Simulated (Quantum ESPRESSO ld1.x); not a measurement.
Cm2+, configuration [Rn] 5f7 6f1 (not the ground configuration). All-electron calculation, scalar-relativistic Kohn-Sham, relativistic LDA (MacDonald-Vosko exchange, VWN5 correlation), spin-unpolarised, spherical densities, point nucleus. Program: ld1.x of Quantum ESPRESSO 7.5.

Radial electron density D(r) = 4 pi r^2 rho(r):

```
   r/bohr * D(r) (the largest magnitude, 191, reaches the edge; | marks zero)
 0.001681 |              *
 0.001973 |                *
 0.002334 |                    *
  0.00276 |                       *
 0.003265 |                           *
 0.003863 |                              *
 0.004533 |                                  *
 0.005362 |                                    *
 0.006343 |                                      *
 0.007504 |                                       *
 0.008806 |                                       *
  0.01042 |                                      *
  0.01232 |                                    *
  0.01458 |                                   *
  0.01724 |                                  *
  0.02023 |                                    *
  0.02394 |                                         *
  0.02832 |                                              *
   0.0335 |                                                    *
  0.03962 |                                                      *
   0.0465 |                                                    *
    0.055 |                                               *
  0.06507 |                                           *
  0.07697 |                                           *
  0.09105 |                                                *
   0.1068 |                                                    *
   0.1264 |                                                  *
   0.1495 |                                          *
   0.1769 |                                  *
   0.2092 |                                 *
   0.2455 |                                     *
   0.2904 |                                      *
   0.3436 |                               *
   0.4064 |                    *
   0.4808 |              *
   0.5642 |            *
   0.6674 |            *
   0.7895 |         *
   0.9339 |       *
    1.105 |     *
    1.296 |   *
    1.534 |  *
    1.814 | *
    2.146 |*
    2.518 *
    2.979 *
    3.524 *
    4.169 *
    4.932 *
    5.787 *
    6.846 *
    8.098 *
     9.58 *
    11.33 *
     13.3 *
    15.73 *
```

D(r) has 5 maxima, at r = 0.00787, 0.0399, 0.112, 0.272, 5.13 bohr, and minima at 0.0162, 0.0705, 0.196, 4.14 bohr, inside which lie 1.83, 10.79, 30.20, 93.19 electrons.

Cost: the run behind this took 0.89 s of wall time on one thread (processor not recorded).
